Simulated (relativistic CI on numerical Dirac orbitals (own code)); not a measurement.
**Radial parameters of Bk LXXI**

Calculated at this level of theory: Dirac-Coulomb-Breit CI, separate exchange-only KLI orbitals for each configuration, a model potential for QED, unscaled Slater integrals (own radial code, finite nucleus).

Slater integrals F^k, G^k are unscaled and averaged over j, outside the closed core [Ne]; ζ comes from projecting the Hamiltonian with its Breit term on Σ l·s of the shell.

- 3s2.3p6.3d9: ζ(3d) = 783410 cm⁻¹; <r>(3d) = 0.1242, <r^2>(3d) = 0.01792 (bohr units).
- 3s2.3p5.3d10: ζ(3p) = 6.621e+06 cm⁻¹; <r>(3p) = 0.1357, <r^2>(3p) = 0.02151 (bohr units).
- 3s2.3p6.3d8.4s: F^2(3d,3d) = 823430, F^4(3d,3d) = 531450, ζ(3d) = 791490, G^2(3d,4s) = 94363 cm⁻¹; <r>(3d) = 0.1237, <r^2>(3d) = 0.01776, <r>(4s) = 0.2586, <r^2>(4s) = 0.07557 (bohr units).

(1) Give the Racah parameters of the d shell in 3s2.3p6.3d8.4s.

Averages of the first 10 configurations, taken without configuration mixing, which lowers the lowest level and can move excited configurations by several eV; other configurations of the list can lie among them:

```csv
Configuration,Parity,States,Average energy above the lowest level (eV)
3s2.3p6.3d9,even,10,97.8
3s2.3p5.3d10,odd,6,1211.0
3s.3p6.3d10,even,2,2410.0
3s2.3p6.3d8.4s,even,90,3287.6
3s2.3p6.3d8.4p,odd,270,3742.7
3s2.3p4.3d10.4s,even,30,5500.9
3s2.3p6.3d8.4d,even,450,4165.1
3s2.3p5.3d9.4s,odd,120,4388.5
3s2.3p6.3d8.4f,odd,630,4440.0
3s2.3p4.3d10.4p,odd,90,5956.9
```

Results:

(1) B = F²/49 − 5F⁴/441 = 10779 cm⁻¹ and C = 35F⁴/441 = 42179 cm⁻¹.

Run time: the calculation behind this needed 0.52 s of wall time on one thread (processor not recorded).
